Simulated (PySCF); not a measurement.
Highest harmonic wavenumber (cm⁻¹) of eight silicon and germanium compounds: PBE-D3(BJ) beside B3LYP-D3(BJ), computed with PySCF for isolated molecules in the bases named; differences from unrounded values. The eight are the first of their class met in an unordered collection, after screening for sound electronic states; none was chosen by its value. Each level has its own optimised geometry.

```tsv
molecule	basis	B3LYP-D3(BJ)
SiH2Cl2, SMILES [SiH2](Cl)Cl	def2-TZVP	2291
chlorosilylformaldehyde (CH3ClOSi), SMILES C(=O)[SiH2]Cl	def2-SVP	2829
Si(H)(F)(Cl)(OMe) (CH4ClFOSi), SMILES CO[SiH](F)Cl	def2-SVP	3126
methoxymethyl(silyl)silane (C2H10OSi2), SMILES COC[SiH2][SiH3]	def2-SVP	3124
C2H7NOSi2, SMILES C1N=C([SiH2]O)[SiH2]1	def2-SVP	3687
CH7ClOSi2, SMILES [SiH3]CO[SiH2]Cl	def2-SVP	3075
Ge(H)2(F)(Et) (C₂H₇FGe), SMILES [CH2]([GeH2][F])C	def2-SVP	3118
Si(Cl)(OH)2(OMe) (CH₅ClO₃Si), SMILES Cl[Si](O)(O)OC	def2-SVP	3884
```

Estimate the PBE-D3(BJ) values and say how PBE-D3(BJ) differs from B3LYP-D3(BJ) over the set. (An estimate is asked for; the answer gives what the named calculation found.)


```
molecule                                                        PBE-D3(BJ)  difference
--------------------------------------------------------------  ----------  ----------
SiH2Cl2, SMILES [SiH2](Cl)Cl                                          2217         -73
chlorosilylformaldehyde (CH3ClOSi), SMILES C(=O)[SiH2]Cl              2742         -87
Si(H)(F)(Cl)(OMe) (CH4ClFOSi), SMILES CO[SiH](F)Cl                    3060         -66
methoxymethyl(silyl)silane (C2H10OSi2), SMILES COC[SiH2][SiH3]        3064         -59
C2H7NOSi2, SMILES C1N=C([SiH2]O)[SiH2]1                               3474        -212
CH7ClOSi2, SMILES [SiH3]CO[SiH2]Cl                                    3009         -66
Ge(H)2(F)(Et) (C₂H₇FGe), SMILES [CH2]([GeH2][F])C                     3065         -53
Si(Cl)(OH)2(OMe) (CH₅ClO₃Si), SMILES Cl[Si](O)(O)OC                   3774        -110
```
PBE-D3(BJ) lies below B3LYP-D3(BJ) in 8 and above it in 0 of the eight; the mean signed difference is -91 and the largest -212 cm⁻¹.
